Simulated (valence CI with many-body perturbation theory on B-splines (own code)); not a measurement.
# Ts84+: electric-dipole lines

Computed by relativistic CI+MBPT: five valence electrons over a frozen Dirac-Fock core [Ar] 3d10, a basis of 11 s, 11 p, 10 d, 8 f, 5 g, 2 h functions for each j, with the one-electron correlation potential Σ1, the two-electron term Σ2, the three-electron term Σ3, Breit, model QED; selected CI, second order for the rest, scaled by the run's own slope (own B-spline code, finite nucleus).

No measured spectrum was set against this ion. As an estimate, large intervals hold to a few tenths of a per cent, small ones and those within an open d or f shell to about a per cent. Among the levels kept, up to 2300 cm⁻¹ of a level comes from second order outside the variational space, and about a tenth of that is noise between levels of different J, which matters for small intervals. The start configuration was taken from a lighter ion of the sequence.

Lines 101 to 150 of 600 in falling wavelength, among levels below 2735.3 eV, chosen from the strongest by gf and those to the six lowest levels. Wavelengths and rates use the calculated energies. Electric multipoles are in the length gauge, E1 and E2 with the static RPA response of the core. Weak lines are less certain than strong ones. Lines between different terms over intervals too small for the method are left out, as are lines whose strength nearly cancels. The highest levels of a list are the least certain.

Levels are named by their leading jj configuration (3d3/2^4 stands for four electrons in 3d with j = 3/2), which in mixed levels can hold well under half, so a name can repeat and another be missing. Letters in brackets count levels of one name in rising energy.

```tsv
λ vac (Å)	Upper	Lower	A (s⁻¹)	log gf	Branch %
51.39	(4s 4p1/2^2 4p3/2 4f7/2) J=9/2 [b]	(4s^2 4p1/2 4p3/2 4f7/2) J=9/2 [b]	1.56e+10	-1.21	0.0
51.32	(4s 4p1/2^2 4p3/2 4f5/2) J=5/2 [b]	(4s^2 4p1/2 4p3/2 4f5/2) J=5/2 [b]	2.36e+10	-1.25	0.1
51.16	(4s 4p1/2^2 4p3/2 4f7/2) J=7/2 [b]	(4s^2 4p1/2 4p3/2 4f7/2) J=7/2 [b]	4.67e+10	-0.83	0.2
51.05	(4s 4p1/2 4p3/2^3) J=1/2	(4s^2 4p3/2^3) J=3/2	1.07e+11	-1.08	0.1
50.95	(4s 4p1/2^2 4p3/2 4f7/2) J=9/2 [b]	(4s^2 4p1/2 4p3/2 4f7/2) J=11/2	1.12e+11	-0.36	0.3
50.87	(4s 4p1/2 4p3/2^3) J=3/2 [b]	(4s^2 4p3/2^3) J=3/2	7.23e+10	-0.95	0.1
50.60	(4s 4p1/2^2 4d3/2 4d5/2) J=5/2 [b]	(4s^2 4p1/2 4d3/2 4d5/2) J=7/2 [a]	5.10e+10	-0.93	0.9
50.53	(4s 4p1/2^2 4p3/2 4d5/2) J=5/2 [b]	(4s^2 4p1/2 4p3/2 4d5/2) J=5/2 [b]	4.04e+10	-1.03	0.1
50.46	(4s 4p1/2^2 4p3/2^2) J=3/2	(4s^2 4p1/2 4p3/2^2) J=5/2	1.30e+11	-0.70	0.3
50.29	(4s 4p1/2^2 4p3/2 4f7/2) J=7/2 [b]	(4s^2 4p1/2 4p3/2 4f7/2) J=5/2 [a]	3.49e+10	-0.97	0.1
50.14	(4s 4p1/2^2 4p3/2 4f5/2) J=5/2 [b]	(4s^2 4p1/2 4p3/2 4f5/2) J=7/2 [a]	7.24e+10	-0.79	0.2
50.06	(4s 4p1/2^2 4p3/2 4d5/2) J=7/2 [a]	(4s^2 4p1/2 4p3/2 4d5/2) J=7/2 [a]	2.01e+10	-1.22	0.4
49.92	(4s 4p1/2^2 4p3/2 4d3/2) J=5/2 [b]	(4s^2 4p1/2 4p3/2 4d3/2) J=7/2	1.19e+11	-0.57	0.3
49.88	(4s 4p1/2^2 4p3/2 4d5/2) J=7/2 [b]	(4s^2 4p1/2 4p3/2 4d5/2) J=9/2	7.64e+10	-0.64	0.2
49.42	(4s 4p1/2^2 4p3/2 4f7/2) J=9/2 [b]	(4s^2 4p1/2 4p3/2 4f7/2) J=9/2 [a]	4.07e+10	-0.83	0.1
49.29	(4s 4p1/2^2 4p3/2 4d3/2) J=3/2 [b]	(4s^2 4p1/2 4p3/2 4d3/2) J=5/2 [a]	6.71e+10	-1.01	0.3
48.97	(4s 4p1/2^2 4p3/2^2) J=1/2	(4s^2 4p1/2 4p3/2^2) J=3/2	7.66e+08	-3.26	0.0
48.74	(4s 4p1/2^2 4p3/2 4f5/2) J=3/2 [b]	(4s^2 4p1/2 4p3/2 4f5/2) J=5/2 [a]	4.23e+10	-1.22	0.1
48.72	(4s 4p1/2^2 4p3/2^2) J=3/2	(4s^2 4p1/2 4p3/2^2) J=3/2	4.34e+10	-1.21	0.1
47.98	(4s 4p1/2^2 4p3/2 4d3/2) J=1/2 [b]	(4s^2 4p1/2 4p3/2 4d3/2) J=3/2 [a]	9.58e+10	-1.18	0.2
47.88	(4s 4p1/2^2 4p3/2 4d5/2) J=7/2 [b]	(4s^2 4p1/2 4p3/2 4d5/2) J=7/2 [a]	3.62e+10	-1.00	0.1
43.32	(4s 4p1/2^2 4d3/2 4f7/2) J=7/2	(4s 4p1/2^2 4p3/2 4f7/2) J=5/2 [b]	4.47e+10	-1.00	4.5
43.12	(4s 4p1/2^2 4d3/2^2) J=3/2	(4s 4p1/2^2 4p3/2 4d3/2) J=5/2 [b]	7.42e+10	-1.08	24.8
43.07	(4s 4p1/2^2 4d3/2 4f5/2) J=5/2 [a]	(4s 4p1/2^2 4p3/2 4f5/2) J=3/2 [b]	4.06e+10	-1.17	2.3
42.36	(4s 4p1/2^2 4d3/2 4f7/2) J=7/2	(4s 4p1/2^2 4p3/2 4f7/2) J=9/2 [b]	3.36e+10	-1.14	3.4
42.28	(4s 4p1/2^2 4d3/2 4f7/2) J=9/2	(4s 4p1/2^2 4p3/2 4f7/2) J=7/2 [b]	4.11e+10	-0.96	4.3
41.76	(4s 4p1/2^2 4d3/2 4d5/2) J=5/2 [a]	(4s 4p1/2^2 4p3/2 4d5/2) J=7/2 [b]	3.62e+10	-1.25	1.5
41.41	(4s^2 4p1/2 4d3/2 4f7/2) J=7/2 [a]	(4s^2 4p1/2 4p3/2 4f7/2) J=5/2 [b]	3.02e+10	-1.21	1.4
41.35	(4s 4p1/2^2 4d3/2 4f7/2) J=5/2	(4s 4p1/2^2 4p3/2 4f7/2) J=7/2 [b]	4.66e+10	-1.14	4.5
41.03	(4s^2 4p1/2 4d3/2 4f7/2) J=5/2 [a]	(4s^2 4p1/2 4p3/2 4f7/2) J=3/2	3.96e+10	-1.22	1.6
40.62	(4s 4p1/2^2 4d3/2^2) J=5/2	(4s 4p1/2^2 4p3/2 4d3/2) J=3/2 [b]	6.42e+10	-1.02	16.7
40.31	(4s^2 4p1/2 4p3/2 4d3/2) J=5/2 [a]	(4s^2 4p1/2 4p3/2^2) J=5/2	5.48e+10	-1.10	81.5
40.25	(4s^2 4p1/2 4d3/2 4f7/2) J=9/2 [a]	(4s^2 4p1/2 4p3/2 4f7/2) J=9/2 [b]	3.38e+10	-1.09	2.3
40.04	(4s^2 4p1/2 4d3/2 4f7/2) J=7/2 [a]	(4s^2 4p1/2 4p3/2 4f7/2) J=9/2 [b]	2.97e+10	-1.24	1.4
40.04	(4s^2 4p1/2 4d3/2 4f7/2) J=9/2 [a]	(4s^2 4p1/2 4p3/2 4f7/2) J=7/2 [b]	3.70e+10	-1.05	2.5
39.99	(4s 4p1/2^2 4d3/2 4d5/2) J=7/2 [b]	(4s 4p1/2^2 4p3/2 4d5/2) J=7/2 [b]	3.02e+10	-1.24	0.5
39.79	(4s 4p1/2^2 4d3/2 4f5/2) J=7/2 [b]	(4s 4p1/2^2 4p3/2 4f5/2) J=5/2 [b]	3.81e+10	-1.14	1.0
39.56	(4s 4p1/2^2 4p3/2 4d3/2) J=3/2 [b]	(4s 4p1/2^2 4p3/2^2) J=3/2	7.42e+10	-1.16	0.3
39.48	(4s 4p1/2^2 4d3/2 4f5/2) J=7/2 [a]	(4s 4p1/2^2 4d3/2 4d5/2) J=7/2 [b]	5.97e+10	-0.95	22.2
39.24	(4s 4p1/2^2 4p3/2 4d3/2) J=5/2 [a]	(4s 4p1/2^2 4p3/2^2) J=5/2	4.14e+10	-1.24	11.3
39.23	(4s^2 4p1/2 4d3/2 4f7/2) J=5/2 [a]	(4s^2 4p1/2 4p3/2 4f7/2) J=7/2 [b]	4.40e+10	-1.21	1.8
39.15	(4s^2 4p1/2 4d3/2 4f7/2) J=11/2	(4s^2 4p1/2 4p3/2 4f7/2) J=9/2 [b]	3.37e+10	-1.03	4.2
39.14	(4s 4p1/2^2 4p3/2 4d3/2) J=3/2 [a]	(4s 4p1/2^2 4p3/2^2) J=5/2	8.77e+10	-1.09	4.2
39.04	(4s 4p1/2^2 4d3/2 4f5/2) J=7/2 [b]	(4s 4p1/2^2 4p3/2 4f5/2) J=9/2	3.21e+10	-1.23	0.9
38.91	(4s^2 4p1/2 4p3/2 4d3/2) J=3/2 [a]	(4s^2 4p1/2 4p3/2^2) J=3/2	3.29e+10	-1.52	0.9
38.89	(4s^2 4p1/2 4d3/2 4f7/2) J=11/2	(4s^2 4p1/2 4p3/2 4f7/2) J=11/2	6.93e+10	-0.72	8.7
38.89	(4s^2 4p1/2 4p3/2 4d3/2) J=1/2 [a]	(4s^2 4p1/2 4p3/2^2) J=3/2	3.64e+10	-1.78	52.8
38.80	(4s^2 4p1/2^2 4d3/2) J=3/2	(4s^2 4p1/2^2 4p3/2) J=3/2	8.74e+10	-1.10	100.0
38.58	(4s 4p1/2^2 4d3/2 4d5/2) J=7/2 [b]	(4s 4p1/2^2 4p3/2 4d5/2) J=7/2 [a]	7.00e+10	-0.90	1.1
38.57	(4s 4p1/2^2 4d3/2^2) J=3/2	(4s 4p1/2^2 4p3/2 4d3/2) J=3/2 [a]	7.24e+10	-1.19	24.2
```

Time and hardware: the run behind this needed 4.7 min of wall time on one thread of Arm Neoverse V1. The host was shared with other jobs.
